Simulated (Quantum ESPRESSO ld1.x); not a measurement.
ld1.x (Quantum ESPRESSO 7.5) input

```
 &input
    atom='Ce',
    iswitch=1,
    rel=2,
    dft='RXC-VWN',
    config='[He] 2s1',
    rel_dist='average',
    verbosity='high',
    lsmall=.true.,
    prefix='ld1',
    max_out_wfc=37,
    file_charge='ld1.rho',
 /
```

Command: `OMP_NUM_THREADS=1 ld1.x < ld1.in > ld1.out`

It prints (banner and zero overlaps left out):

```
     Program LD1 v.7.5 starts

     --------------------------- All-electron run ----------------------------

     dirac relativistic calculation

     atomic number is 58.00
     dft =RXC-VWN   lsd =0 sic =0 latt =0  beta=0.20 tr2=1.0E-14
     Exchange-correlation= RXC-VWN
                           (   3   2   0   0   0   0   0)
     mesh =2085 r(mesh) = 100.64072 a.u. xmin = -8.00 dx = 0.00800
     1 Ry =  13.60569312 eV, c = 137.03599908

     n l j   nl                  e(Ry)          e(Ha)          e(eV)
     Spin orbit split results
     1 0 0.5 1S 1( 2.00)   -3380.888597956   -1690.444298978 -45999.3327468
     2 0 0.5 2S 1( 1.00)    -832.649432812    -416.324716406 -11328.7726619
     Averaged results
     1 0     1S 1( 2.00)   -3380.888597956   -1690.444298978 -45999.3327468
     2 0     2S 1( 1.00)    -832.649432812    -416.324716406 -11328.7726619

     final scf error:  8.1E-16 reached in  10 iterations

     Etot =   -7797.444805 Ry,   -3898.722402 Ha, -106089.641159 eV

     Ekin =    8590.048196 Ry,    4295.024098 Ha,  116873.559662 eV
     Encl =  -16541.487949 Ry,   -8270.743974 Ha, -225058.408829 eV
     Eh   =     215.094406 Ry,     107.547203 Ha,    2926.508479 eV
     Exc  =     -61.099458 Ry,     -30.549729 Ha,    -831.300471 eV

     normalization and overlap integrals

     s(1S/1S) =  1.000000  <r> =   0.0245  <r2> =    0.0008  r(max) =   0.0158
     LC norm =  0.95390748 + SC norm =  0.04609252 =  1.00000000
     s(2S/2S) =  1.000000  <r> =   0.0990  <r2> =    0.0116  r(max) =   0.0861
     LC norm =  0.98871002 + SC norm =  0.01128998 =  1.00000000

     LC charge =  2.89652498 + SC charge =  0.10347502 =  3.00000000

     ------------------------ End of All-electron run ------------------------
```

Run on one thread of a shared host, so times are rough (Intel(R) Xeon(R) Processor @ 2.60GHz): 0.54 s of CPU time, 0.56 s wall, 10 iterations on 2085 mesh points.
